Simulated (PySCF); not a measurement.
# Ions at one geometry of [Pb(NCS)2]2+

PySCF 2.14.0, RKS PBE0, Pb def2-SVP with ECP60, N def2-SVP, C def2-SVP, S def2-SVP; non-relativistic Hamiltonian with scalar-relativistic core potentials where named; density fitting; no spin-orbit coupling; singlets restricted, open shells unrestricted. The geometry is relaxed for charge +2, singlet, vacuum:

```xyz
7

Pb    0.0000    0.0000   -2.2075
N     0.6995    0.0000    0.0651
C     1.4846    0.0000    1.0557
S     2.5098    0.0000    2.1833
N    -0.6995    0.0000    0.0651
C    -1.4846    0.0000    1.0557
S    -2.5098    0.0000    2.1833
```

Energies count from the relaxed state; an electron taken off or put on is at rest in vacuum. Charges and spins are Mulliken's.

```json
{"state": "charge +2, singlet, vacuum", "energy (eV)": "0.00", "spin squared": "0.00", "charge on Pb1 (e)": "1.49", "spin on Pb1 (e)": "0.00", "dipole about the centre of mass (D)": "3.46"}
{"state": "charge +3, doublet, vacuum", "energy (eV)": "17.27", "spin squared": "0.79", "charge on Pb1 (e)": "1.67", "spin on Pb1 (e)": "-0.03", "dipole about the centre of mass (D)": "12.56"}
```

Question: What does the state charge +1, doublet, vacuum give?

Answer: energy (eV) -10.82, spin squared 0.75, charge on Pb1 (e) 0.74, spin on Pb1 (e) 0.96, dipole about the centre of mass (D) 3.74.

With an electron taken off (doublet) the charges change, summed by element, by Pb +0.18 e, N +0.15 e, C +0.04 e, S +0.63 e. The vertical ionisation energy is 17.27 eV, against −ε(HOMO) = 15.52 eV of the relaxed state. The level lies 1.7 eV too high, as is usual for semilocal functionals and global hybrids, which keep a self-interaction error.

With an electron put on (doublet) the charges change, summed by element, by Pb -0.75 e, N +0.10 e, C -0.00 e, S -0.34 e. The vertical electron affinity is 10.82 eV, against −ε(LUMO) = 12.57 eV of the relaxed state.

Open shells may have lower solutions than those found.

On relaxing from the template, bonds within or between ligands changed, so the formula names the start rather than the bonding at the end.

Timing: 4 timed runs behind this (inputs of 7 atoms) took 5 s to 3.6 min of wall time each, on 2 threads of Arm Neoverse V1. The hosts were shared with other jobs, which can slow a run.
